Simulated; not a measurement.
`C[Si](C)(C)B(F)F`. Charge 0, multiplicity 1.

| atom | x (Å) | y (Å) | z (Å) |
| --- | --- | --- | --- |
| C1 | -0.509 | 0.250 | 1.764 |
| Si2 | 0.031 | -0.046 | -0.010 |
| C3 | -1.391 | -0.727 | -1.023 |
| C4 | 0.657 | 1.561 | -0.753 |
| B5 | 1.572 | -1.386 | 0.007 |
| F6 | 2.704 | -1.132 | 0.649 |
| F7 | 1.527 | -2.558 | -0.608 |
| H8 | -0.891 | -0.664 | 2.226 |
| H9 | 0.322 | 0.613 | 2.373 |
| H10 | -1.305 | 1.000 | 1.799 |
| H11 | -1.086 | -0.916 | -2.055 |
| H12 | -2.227 | -0.022 | -1.042 |
| H13 | -1.756 | -1.670 | -0.608 |
| H14 | 0.970 | 1.428 | -1.792 |
| H15 | -0.130 | 2.320 | -0.736 |
| H16 | 1.511 | 1.948 | -0.191 |

**Question.** What are the harmonic wavenumbers in cm⁻¹ at PBE0-D4/def2-TZVP (finite differences of forces, unscaled)? (An estimate is asked.)

**Answer.** The calculation gave: 3, 98, 112, 149, 164, 171, 191, 195, 203, 290, 361, 533, 590, 643, 680, 703, 704, 761, 763, 857, 861, 871, 1251, 1271, 1273, 1283, 1340, 1441, 1445, 1446, 1454, 1455, 1464, 3044, 3045, 3046, 3125, 3126, 3128, 3133, 3133, 3134.

Wall-clock times of runs on this molecule (16 atoms): PBE0-D4/def2-TZVP relaxation, 34 s; PBE0-D4/def2-TZVP vibrational analysis, 4.2 min. They ran on 8 threads of Arm Neoverse V1. The hosts were shared, so the times are rough. The program was a development build.
